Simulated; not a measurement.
Someone meant to run CAM-B3LYP/def2-SVP on C$_{4}$H$_{5}$ (SMILES C=C1[CH]C1), doublet, geometry from GFN2-xTB.

The program was given this input:
Input:
```yaml
crystal:
  periodic: [false, false, false]
  atoms:
    - {symbol: C, position_ang: [-0.00487805, -0.07714410, 0.26394931]}
    - {symbol: C, position_ang: [0.19855614, -0.71836459, -0.91636831]}
    - {symbol: C, position_ang: [-0.06383047, 0.73604089, -0.99191477]}
    - {symbol: C, position_ang: [-0.10307189, -0.06938417, 1.60220965]}
    - {symbol: H, position_ang: [0.40079764, -1.59828163, -1.47223199]}
    - {symbol: H, position_ang: [0.74883323, 1.41662743, -1.23105220]}
    - {symbol: H, position_ang: [-1.02322444, 1.09027825, -1.35918325]}
    - {symbol: H, position_ang: [0.02216024, -0.97349051, 2.17299880]}
    - {symbol: H, position_ang: [-0.30922107, 0.83797828, 2.14221335]}
basis:
  gaussian:
  orbitals: def2-SVP
hamiltonian:
  xc: cam_b3lyp
magnetization: {spin_polarized: true, initial_magnetization: 1}
```

Output, abridged:

```
Error: YAML parse error: error: line 14 column 11: `gaussian:` is empty; name the basis at `orbitals`, or remove the key
  --> <input>:14:11
   |
12 |     - {symbol: H, position_ang: [-0.30922107, 0.83797828, 2.14221335]}
13 | basis:
14 |   gaussian:
   |           ^ `gaussian:` is empty; name the basis at `orbitals`, or remove the key
15 |   orbitals: def2-SVP
16 | hamiltonian:
   |
```

Q: What went wrong, and how is it mended?

A: The block under gaussian lost its indent. The program stops before any SCF cycle: `Error: YAML parse error: error: line 14 column 11: 'gaussian:' is empty; name the basis at 'orbitals', or remove the key`. Mend: indent orbitals under gaussian.
Input:
```diff
   gaussian:
-  orbitals: def2-SVP
+    orbitals: def2-SVP
 hamiltonian:
```
The mended run converges to -155.08869 Eh.
